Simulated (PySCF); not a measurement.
PySCF input for Al(Me)(OH)2(PH3) (CH8AlO2P), SMILES P.[OH][Al]([CH3])[OH] (of its parts, which are bonded in the computed structure), neutral, multiplicity 1, PBE/def2-TZVP. Geometry optimised at r2SCAN-D4/def2-SVP. The structure was generated by enumeration; whether it is a known compound was not checked. The values are those of a single conformer.

```python
import numpy as np
from pyscf import gto, scf, dft, lo
from pyscf.data import radii
from pyscf.prop.polarizability import rks as pol

mol = gto.M(
    atom='''
    Al    0.06637416    0.30281936    0.66412964
    C     2.00673441    0.33964446    0.87051425
    H     2.45480621   -0.66737136    0.93505695
    H     2.31311824    0.88247087    1.78244704
    H     2.48436461    0.85836543    0.02114765
    O    -0.98918566   -0.59082625    1.69615515
    H    -0.69433704   -1.13858336    2.42751762
    O    -0.69012892    1.64655475   -0.12711017
    H    -1.61207015    1.85414898    0.05361748
    P    -0.21802846   -0.87464726   -1.64583299
    H     0.12165759   -2.14981700   -2.18357367
    H     0.30899522   -0.08337056   -2.69839172
    H    -1.57486142   -0.85648074   -2.05945710
    ''',
    basis='def2-TZVP',
    charge=0,
    spin=0,
    max_memory=1600,
    verbose=4,
)
mf = dft.RKS(mol, xc='pbe').density_fit(auxbasis='def2-universal-jkfit')
mf.grids.level = 3
mf.conv_tol = 1e-10
mf.max_cycle = 100
mf.kernel()
mf.analyze()

# [left out here: the lines that compute and print the populations, bond orders and multipoles]
```

Output:

```
PySCF version 2.14.0

[INPUT] verbose = 4
[INPUT] num. atoms = 13
[INPUT] num. electrons = 58
[INPUT] charge = 0
[INPUT] spin (= nelec alpha-beta = 2S) = 0
[INPUT] symmetry False subgroup None
[INPUT] Mole.unit = angstrom
[INPUT] Symbol           X                Y                Z      unit          X                Y                Z       unit  Magmom
[INPUT]  1 Al     0.066374160000   0.302819360000   0.664129640000 AA    0.125428984148   0.572245655616   1.255023130806 Bohr   0.0
[INPUT]  2 C      2.006734410000   0.339644460000   0.870514250000 AA    3.792178439641   0.641835009126   1.645033520031 Bohr   0.0
[INPUT]  3 H      2.454806210000  -0.667371360000   0.935056950000 AA    4.638911425782  -1.261149093779   1.767001546371 Bohr   0.0
[INPUT]  4 H      2.313118240000   0.882470870000   1.782447040000 AA    4.371159967336   1.667628257207   3.368336737142 Bohr   0.0
[INPUT]  5 H      2.484364610000   0.858365430000   0.021147650000 AA    4.694768706462   1.622075577495   0.039963266678 Bohr   0.0
[INPUT]  6 O     -0.989185660000  -0.590826250000   1.696155150000 AA   -1.869289983747  -1.116499799704   3.205268698271 Bohr   0.0
[INPUT]  7 H     -0.694337040000  -1.138583360000   2.427517620000 AA   -1.312106843741  -2.151610720387   4.587343464356 Bohr   0.0
[INPUT]  8 O     -0.690128920000   1.646554750000  -0.127110170000 AA   -1.304154649442   3.111537526602  -0.240203408947 Bohr   0.0
[INPUT]  9 H     -1.612070150000   1.854148980000   0.053617480000 AA   -3.046371077087   3.503833766342   0.101322352689 Bohr   0.0
[INPUT] 10 P     -0.218028460000  -0.874647260000  -1.645832990000 AA   -0.412014076761  -1.652843777001  -3.110173597874 Bohr   0.0
[INPUT] 11 H      0.121657590000  -2.149817000000  -2.183573670000 AA    0.229899526075  -4.062565347934  -4.126356209111 Bohr   0.0
[INPUT] 12 H      0.308995220000  -0.083370560000  -2.698391720000 AA    0.583916339600  -0.157547525252  -5.099221327594 Bohr   0.0
[INPUT] 13 H     -1.574861420000  -0.856480740000  -2.059457100000 AA   -2.976056767944  -1.618514029565  -3.891809884291 Bohr   0.0

nuclear repulsion = 293.285189927383
number of shells = 91
number of NR pGTOs = 328
number of NR cGTOs = 215
basis = def2-TZVP
ecp = {}


******** <class 'pyscf.df.df_jk.DFRKS'> ********
method = DFRKS
initial guess = minao
damping factor = 0
level_shift factor = 0
DIIS = <class 'pyscf.scf.diis.CDIIS'>
diis_start_cycle = 1
diis_space = 8
diis_damp = 0
SCF conv_tol = 1e-10
SCF conv_tol_grad = None
SCF max_cycles = 100
direct_scf = False
XC library pyscf.dft.libxc version 7.1.2
    S. Lehtola, C. Steigemann, M. J. T. Oliveira, and M. A. L. Marques,  SoftwareX 7, 1–5 (2018)
XC functionals = pbe
    J. P. Perdew, K. Burke, and M. Ernzerhof,  Phys. Rev. Lett. 77, 3865 (1996)
    J. P. Perdew, K. Burke, and M. Ernzerhof,  Phys. Rev. Lett. 78, 1396 (1997)
    J. P. Perdew, K. Burke, and M. Ernzerhof,  Phys. Rev. Lett. 77, 3865 (1996)
    J. P. Perdew, K. Burke, and M. Ernzerhof,  Phys. Rev. Lett. 78, 1396 (1997)
radial grids:
    Treutler-Ahlrichs [JCP 102, 346 (1995); DOI:10.1063/1.469408] (M4) radial grids

becke partition: Becke, JCP 88, 2547 (1988); DOI:10.1063/1.454033
pruning grids: <function nwchem_prune>
grids dens level: 3
symmetrized grids: False
atomic radii adjust function: <function treutler_atomic_radii_adjust>
small_rho_cutoff = 0
Set gradient conv threshold to 1e-05
Initial guess from minao.
tot grids = 159112
init E= -776.767280246218
  HOMO = -0.312422401746133  LUMO = -0.0692481265423405  gap/eV = 6.61711
cycle= 1 E= -776.477124316987  delta_E= 0.29  |g|= 1.39  |ddm|= 2.62
  HOMO = -0.0301311426724066  LUMO = -0.0164396919213104  gap/eV = 0.37256
cycle= 2 E= -771.62700062786  delta_E= 4.85  |g|= 4.27  |ddm|= 8.37
  HOMO = -0.188425748923279  LUMO = -0.0412800136197913  gap/eV = 4.00404
cycle= 3 E= -776.742119508186  delta_E= -5.12  |g|= 0.583  |ddm|= 8.09
  HOMO = -0.214357932415812  LUMO = -0.039590523383882  gap/eV = 4.75566
cycle= 4 E= -776.807010946823  delta_E= -0.0649  |g|= 0.447  |ddm|= 0.876
  HOMO = -0.221465898409197  LUMO = -0.0440947686671774  gap/eV = 4.82651
cycle= 5 E= -776.845344406128  delta_E= -0.0383  |g|= 0.135  |ddm|= 0.332
  HOMO = -0.221721791483947  LUMO = -0.0348102735487174  gap/eV = 5.08612
cycle= 6 E= -776.848849026231  delta_E= -0.0035  |g|= 0.0606  |ddm|= 0.139
  HOMO = -0.226127488349577  LUMO = -0.0326391795296659  gap/eV = 5.26509
cycle= 7 E= -776.849532103507  delta_E= -0.000683  |g|= 0.0204  |ddm|= 0.0489
  HOMO = -0.225701424146189  LUMO = -0.0329928115356822  gap/eV = 5.24387
cycle= 8 E= -776.849620818335  delta_E= -8.87e-05  |g|= 0.00432  |ddm|= 0.0161
  HOMO = -0.225851094977804  LUMO = -0.0328223923915662  gap/eV = 5.25258
cycle= 9 E= -776.849624780185  delta_E= -3.96e-06  |g|= 0.00104  |ddm|= 0.00388
  HOMO = -0.225947443037033  LUMO = -0.0328713338898733  gap/eV = 5.25387
cycle= 10 E= -776.849625057646  delta_E= -2.77e-07  |g|= 0.000407  |ddm|= 0.00134
[...]
pop of  1 C 3dx2-y2       0.00057
pop of  1 C 4dxy          0.00043
pop of  1 C 4dyz          0.00016
pop of  1 C 4dz^2         0.00014
pop of  1 C 4dxz          0.00043
pop of  1 C 4dx2-y2       0.00011
pop of  1 C 4f-3          0.00005
pop of  1 C 4f-2          0.00004
pop of  1 C 4f-1          0.00081
pop of  1 C 4f+0          0.00002
pop of  1 C 4f+1          0.00029
pop of  1 C 4f+2          0.00005
pop of  1 C 4f+3          0.00060
pop of  2 H 1s            0.87287
pop of  2 H 2s            0.00314
pop of  2 H 3s            0.00203
pop of  2 H 2px           0.00033
pop of  2 H 2py           0.00042
pop of  2 H 2pz           0.00006
pop of  3 H 1s            0.86630
pop of  3 H 2s            0.00313
pop of  3 H 3s            0.00208
pop of  3 H 2px           0.00031
pop of  3 H 2py           0.00016
pop of  3 H 2pz           0.00033
pop of  4 H 1s            0.86655
pop of  4 H 2s            0.00310
pop of  4 H 3s            0.00209
pop of  4 H 2px           0.00032
pop of  4 H 2py           0.00017
pop of  4 H 2pz           0.00031
pop of  5 O 1s            1.99993
pop of  5 O 2s            1.63649
pop of  5 O 3s            0.00285
pop of  5 O 4s            0.00077
pop of  5 O 5s            0.00010
pop of  5 O 2px           1.81855
pop of  5 O 2py           1.70271
pop of  5 O 2pz           1.59080
pop of  5 O 3px           0.00600
pop of  5 O 3py           0.00540
pop of  5 O 3pz           0.00471
pop of  5 O 4px           0.00048
pop of  5 O 4py           0.00030
pop of  5 O 4pz           0.00028
pop of  5 O 3dxy          0.00208
pop of  5 O 3dyz          0.00185
pop of  5 O 3dz^2         0.00057
pop of  5 O 3dxz          0.00238
pop of  5 O 3dx2-y2       0.00125
pop of  5 O 4dxy          0.00024
pop of  5 O 4dyz          0.00017
pop of  5 O 4dz^2         0.00004
pop of  5 O 4dxz          0.00025
pop of  5 O 4dx2-y2       0.00015
pop of  5 O 4f-3          0.00001
pop of  5 O 4f-2          0.00028
pop of  5 O 4f-1          0.00036
pop of  5 O 4f+0          0.00009
pop of  5 O 4f+1          0.00008
pop of  5 O 4f+2          0.00016
pop of  5 O 4f+3          0.00002
pop of  6 H 1s            0.64611
pop of  6 H 2s            0.00535
pop of  6 H 3s            0.00585
pop of  6 H 2px           0.00166
pop of  6 H 2py           0.00132
pop of  6 H 2pz           0.00102
pop of  7 O 1s            1.99993
pop of  7 O 2s            1.64456
pop of  7 O 3s            0.00278
pop of  7 O 4s            0.00076
pop of  7 O 5s            0.00009
pop of  7 O 2px           1.48266
pop of  7 O 2py           1.78704
pop of  7 O 2pz           1.83747
pop of  7 O 3px           0.00302
pop of  7 O 3py           0.00657
pop of  7 O 3pz           0.00667
pop of  7 O 4px           0.00020
pop of  7 O 4py           0.00051
pop of  7 O 4pz           0.00039
pop of  7 O 3dxy          0.00116
pop of  7 O 3dyz          0.00182
pop of  7 O 3dz^2         0.00156
pop of  7 O 3dxz          0.00139
pop of  7 O 3dx2-y2       0.00247
pop of  7 O 4dxy          0.00018
pop of  7 O 4dyz          0.00029
pop of  7 O 4dz^2         0.00015
pop of  7 O 4dxz          0.00013
pop of  7 O 4dx2-y2       0.00016
pop of  7 O 4f-3          0.00019
pop of  7 O 4f-2          0.00010
pop of  7 O 4f-1          0.00005
pop of  7 O 4f+0          0.00011
pop of  7 O 4f+1          0.00014
pop of  7 O 4f+2          0.00005
pop of  7 O 4f+3          0.00028
pop of  8 H 1s            0.64781
pop of  8 H 2s            0.00554
pop of  8 H 3s            0.00575
pop of  8 H 2px           0.00073
pop of  8 H 2py           0.00155
pop of  8 H 2pz           0.00171
pop of  9 P 1s            1.99996
pop of  9 P 2s            1.99755
pop of  9 P 3s            1.48907
pop of  9 P 4s            0.00381
pop of  9 P 5s            0.00024
pop of  9 P 2px           1.99976
pop of  9 P 2py           1.99976
pop of  9 P 2pz           1.99980
pop of  9 P 3px           1.00323
pop of  9 P 3py           0.99019
pop of  9 P 3pz           1.35275
pop of  9 P 4px           0.00914
pop of  9 P 4py           0.00941
pop of  9 P 4pz           0.00444
pop of  9 P 5px           0.00069
pop of  9 P 5py           0.00087
pop of  9 P 5pz           0.00045
pop of  9 P 6px           0.00010
pop of  9 P 6py           0.00007
pop of  9 P 6pz           0.00019
pop of  9 P 3dxy          0.00182
pop of  9 P 3dyz          0.00721
pop of  9 P 3dz^2         0.00352
pop of  9 P 3dxz          0.00463
pop of  9 P 3dx2-y2       0.00718
pop of  9 P 4dxy          0.00034
pop of  9 P 4dyz          0.00160
pop of  9 P 4dz^2         0.00056
pop of  9 P 4dxz          0.00084
pop of  9 P 4dx2-y2       0.00164
pop of  9 P 4f-3          0.00015
pop of  9 P 4f-2          0.00013
pop of  9 P 4f-1          0.00051
pop of  9 P 4f+0          0.00050
pop of  9 P 4f+1          0.00024
pop of  9 P 4f+2          0.00021
pop of  9 P 4f+3          0.00070
pop of  10 H 1s           0.96065
pop of  10 H 2s           0.00632
pop of  10 H 3s           0.00129
pop of  10 H 2px          0.00026
pop of  10 H 2py          0.00305
pop of  10 H 2pz          0.00081
pop of  11 H 1s           0.94184
pop of  11 H 2s           0.00629
pop of  11 H 3s           0.00113
pop of  11 H 2px          0.00054
pop of  11 H 2py          0.00134
pop of  11 H 2pz          0.00225
pop of  12 H 1s           0.94317
pop of  12 H 2s           0.00644
pop of  12 H 3s           0.00111
pop of  12 H 2px          0.00351
pop of  12 H 2py          0.00006
pop of  12 H 2pz          0.00049
 [note: PySCF takes these on meta-Lowdin orbitals]
 ** Mulliken atomic charges  **
charge of    0Al =      0.96085
charge of    1C =     -0.67669
charge of    2H =      0.12116
charge of    3H =      0.12769
charge of    4H =      0.12746
charge of    5O =     -0.77935
charge of    6H =      0.33868
charge of    7O =     -0.78288
charge of    8H =      0.33690
charge of    9P =      0.10674
charge of   10H =      0.02761
charge of   11H =      0.04661
charge of   12H =      0.04522
Dipole moment(X, Y, Z, Debye): -0.12055, -2.09686, -1.70312
Mulliken charges [ 0.5052 -0.5954  0.1235  0.1326  0.1308 -0.5348  0.2931 -0.534   0.3
 -0.1297  0.0891  0.1123  0.1073] spin [0. 0. 0. 0. 0. 0. 0. 0. 0. 0. 0. 0. 0.]
lowdin charges [-0.478  -0.4986  0.1333  0.1382  0.1388 -0.1297  0.1682 -0.1245  0.1718
  0.3988  0.0142  0.0342  0.0332] spin [0. 0. 0. 0. 0. 0. 0. 0. 0. 0. 0. 0. 0.]
meta_lowdin charges [ 0.9608 -0.6767  0.1212  0.1277  0.1275 -0.7793  0.3387 -0.7829  0.3369
  0.1067  0.0276  0.0466  0.0452] spin [0. 0. 0. 0. 0. 0. 0. 0. 0. 0. 0. 0. 0.]
IAO charges [ 1.0907 -0.8351  0.1489  0.1551  0.1553 -0.8241  0.3554 -0.8349  0.353
  0.1848  0.0033  0.0243  0.0234] spin [0. 0. 0. 0. 0. 0. 0. 0. 0. 0. 0. 0. 0.]
bond order Al1-C2: Mayer 0.944, Wiberg (Lowdin) 1.150
bond order Al1-H3: Mayer 0.017, Wiberg (Lowdin) 0.109
bond order C2-H3: Mayer 0.946, Wiberg (Lowdin) 0.893
bond order Al1-H4: Mayer 0.019, Wiberg (Lowdin) 0.110
bond order C2-H4: Mayer 0.945, Wiberg (Lowdin) 0.888
bond order Al1-H5: Mayer 0.016, Wiberg (Lowdin) 0.113
bond order C2-H5: Mayer 0.950, Wiberg (Lowdin) 0.887
bond order Al1-O6: Mayer 1.205, Wiberg (Lowdin) 1.647
bond order Al1-H7: Mayer 0.028, Wiberg (Lowdin) 0.109
bond order O6-H7: Mayer 0.897, Wiberg (Lowdin) 1.033
bond order Al1-O8: Mayer 1.132, Wiberg (Lowdin) 1.582
bond order Al1-H9: Mayer 0.025, Wiberg (Lowdin) 0.110
bond order O8-H9: Mayer 0.894, Wiberg (Lowdin) 1.026
bond order Al1-P10: Mayer 0.368, Wiberg (Lowdin) 0.783
bond order O8-P10: Mayer 0.045, Wiberg (Lowdin) 0.108
bond order P10-H11: Mayer 0.931, Wiberg (Lowdin) 0.994
bond order P10-H12: Mayer 0.954, Wiberg (Lowdin) 0.988
bond order P10-H13: Mayer 0.955, Wiberg (Lowdin) 0.987
dipole / D [-0.1206 -2.0969 -1.7031] traceless quadrupole (Buckingham) / D A [[-4.0275 -3.1595  2.5411]
 [-3.1595 -2.3921  2.6086]
 [ 2.5411  2.6086  6.4196]]
ESP charges [ 1.0372 -0.9169  0.1571  0.1927  0.2109 -0.8665  0.4063 -0.8039  0.4062
  0.0094  0.0389  0.0649  0.0639]
Isotropic polarizability 75.4648429296
Polarizability anisotropy 8.47480416408
 [note: both in bohr^3; PySCF takes this anisotropy from the diagonal elements only, so it depends on the axes; the off-diagonal elements (xy 1.11, xz 3.83, yz 7.66) make the true anisotropy much larger]
```

Self-consistency was reached.
